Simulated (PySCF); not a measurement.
# Working out the ionisation energy of Po+

Po+ [Xe] 4f14 5d10 6s2 6p3 (4S) → Po(2+) [Xe] 4f14 5d10 6s2 6p2 (3P). Calculation: PySCF 2.14, in def2-TZVPPD with the def2 core potential (60 electrons) (7s6p4d2f, 59 functions); scalar relativity through the core potential. Frozen: nothing. Energies in hartree (1 hartree = 27.21139 eV):

| part | Po+ (lower) | Po(2+) (upper) |
| --- | --- | --- |
| UHF | -236.459121 | -235.816921 |
| MP2 opposite-spin | -0.310782 | -0.302634 |
| MP2 same-spin | -0.188909 | -0.176660 |

Task: What does Hartree-Fock give?

Result: (-235.816921) − (-236.459121) = 0.642200 hartree = 17.475 eV.

Task: What do MP2 and SCS-MP2 (6/5 opposite-spin, 1/3 same-spin) give?

Result: The opposite-spin parts differ by 0.222 eV and the same-spin parts by 0.333 eV. MP2: 17.475 + (0.222) + (0.333) = 18.030 eV. SCS-MP2: 17.475 + 1.2 × (0.222) + (0.333)/3 = 17.852 eV.

Reference: 19.3 ± 1.7 eV (semi-empirical (NIST evaluation); NIST Atomic Spectra Database, ionization energies), between the lowest levels; spin-orbit coupling is absent from the calculation.

What remains against the reference includes basis incompleteness and correlation beyond second order.
